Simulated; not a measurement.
```yaml
crystal:
  periodic: [false, false, false]
  atoms:
    - {symbol: Si, position_ang: [0.877500, 0.064949, 3.026510]}
    - {symbol: Si, position_ang: [1.800495, 1.832026, -0.878897]}
    - {symbol: Si, position_ang: [-0.999026, 3.177950, 0.815855]}
    - {symbol: Si, position_ang: [1.495196, -2.824396, -0.495806]}
    - {symbol: Si, position_ang: [0.548582, 1.522521, 1.185587]}
    - {symbol: Si, position_ang: [0.537730, -1.272294, 1.167471]}
    - {symbol: Si, position_ang: [-1.250597, -0.701855, -0.309932]}
    - {symbol: Si, position_ang: [-2.313423, 1.374916, -0.144115]}
    - {symbol: Si, position_ang: [-0.880751, -3.087203, 0.212197]}
    - {symbol: Si, position_ang: [1.041558, -0.375531, -1.013773]}
    - {symbol: Si, position_ang: [-0.525888, 2.344057, -1.416786]}
    - {symbol: Si, position_ang: [-0.331386, -2.055132, -2.148311]}
basis:
  gaussian: {orbitals: def2-TZVPD, initial_orbitals: start.molden}
total_charge: -1
magnetization: {spin_polarized: true, initial_magnetization: 3}
hamiltonian: {xc: pbe0, dispersion: d4}
scf: {omitted_lower_state_checks: [starts]}
output: {orbitals: {seedname: orbitals}}
```

The file start.molden holds the orbitals of an earlier run on this structure, at another level or in another basis.

```sh
$ dft run in.yaml --threads 4 --pin off --events-out ev --progress --plain --max-ram 6963MiB
```

**Question.** Does this run fit into the memory that it is given?

**Answer.** No. It has 516 basis functions, and the program plans for 11 GiB where 7 GiB are given.

The PBE0-D4/def2-TZVPD single point behind this (12 atoms in its input) lasted 33 s of wall time on 4 threads of Intel Xeon at 2.5 GHz. The host was shared, so the time is rough. The program was a development build.
